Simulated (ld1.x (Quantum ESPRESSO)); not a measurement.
**Scattering properties, TM potential for Po (Z = 84)**

ld1.x (Quantum ESPRESSO) 7.5 input, shortened:

```
&input
   title='Po', zed=84., rel=2, dft='PZ', iswitch=3,
   config='[Xe] 4f14 5d10 6s2 6p2', rel_dist='average'
 /
 &inputp
   pseudotype=2, tm=.true., lloc=0,
   nlcc=.true., new_core_ps=.true., rcore=1.05
 /
2
6P  2  1   2.00   0.00  1.80  1.80  0.0
6S  1  0   2.00   0.00  1.70  1.70  0.0
 &test
   configts(1)='6s2 6p2'
 /
```

Open shells are filled in proportion to 2j + 1 (rel_dist='average').

The phase is arctan(r·u′/u) with u = r·R(r), unwrapped; energies in Ry, scanned from -5 to 5 Ry. A pole is an energy at which the radial function vanishes at the test radius. The pseudo phase is shifted by a multiple of π to meet the all-electron one at the reference energy, and phase errors are pseudo minus all-electron; the curves can meet again beyond the range given. Levels narrower than the energy grid can be missing from the lists of poles.

**Question.** For each channel, where are the poles, and over which energies does the pseudopotential scatter like the atom?

**Answer.**

```csv
channel,radius (bohr),reference energy (Ry),"poles, all-electron","poles, pseudo",unbroken range about the reference energy with phases within 0.05 rad,phase error 1 Ry above the reference energy (rad)
s,1.94,-2.52,1.82,1.29,below 2.5,-0.006
p1/2,1.94,-1.76,3.79,3.19,the whole range,-0.011
p3/2,1.94,-1.51,none,3.60,below -0.5,-0.045
```

Note: ghost state, extra bound levels that the all-electron valence spectrum of the same l lacks: d at -13.5 eV. A true bound ghost makes a file unfit for plane-wave use.

Phases in the p3/2 channel:

```csv
E (Ry),all-electron,pseudo
-5.00,1.287,1.265
-4.74,1.273,1.252
-4.48,1.257,1.238
-4.22,1.240,1.222
-3.96,1.221,1.204
-3.70,1.198,1.183
-3.44,1.173,1.159
-3.18,1.143,1.131
-2.92,1.107,1.097
-2.66,1.065,1.056
-2.40,1.012,1.006
-2.14,0.947,0.943
-1.88,0.863,0.861
-1.62,0.754,0.754
-1.36,0.609,0.609
-1.10,0.418,0.413
-0.84,0.175,0.157
-0.58,-0.105,-0.145
-0.32,-0.387,-0.447
-0.06,-0.630,-0.703
0.20,-0.821,-0.899
0.46,-0.966,-1.045
0.72,-1.075,-1.153
0.98,-1.159,-1.236
1.24,-1.225,-1.300
1.50,-1.278,-1.352
1.76,-1.321,-1.395
2.02,-1.357,-1.430
2.28,-1.387,-1.461
2.54,-1.413,-1.487
2.80,-1.435,-1.511
3.06,-1.455,-1.532
3.32,-1.473,-1.551
3.58,-1.489,-1.569
3.84,-1.503,-1.586
4.10,-1.516,-1.602
4.36,-1.528,-1.618
4.62,-1.540,-1.633
4.88,-1.550,-1.648
```

The phases are scanned on a grid, which can step over a narrow ghost, so a range of agreement may be shorter than given.

Run time: the run behind this took 2.9 s (wall time) on one thread (processor not recorded).
